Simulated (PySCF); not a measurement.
The PySCF input:
```python
from pyscf import gto, scf, ci

mol = gto.Mole()
mol.atom = '''
    C    -0.022051   -0.684734    0.841151
    C    -0.008266    0.634910    0.883504
    C     0.002013   -0.841773   -0.653042
    C     0.018743    0.708253   -0.634532
    H    -0.012904    1.395506    1.636918
    H    -0.886901   -1.293610   -1.086114
    H     0.895190   -1.313212   -1.055354
    H     0.928429    1.145819   -1.043477
    H    -0.866448    1.165562   -1.074458
'''
mol.basis = '3-21g'
mol.charge = 0
mol.spin = 1
mol.verbose = 3
mol.build()

mf = scf.UHF(mol)
mf.kernel()

myci = ci.CISD(mf)
myci.kernel()
print('E(CISD) = %.10f' % myci.e_tot)
mf.analyze()
```

**Question.** What is the computed SCF-reference HOMO energy (CISD/3-21G in PySCF)?

**Answer.** -10.07 eV

**Question.** What is the computed SCF-reference dipole moment (CISD/3-21G)?

**Answer.** 1.00 D

These values belong to the state on which the SCF converged, which isn't shown to be the lowest.
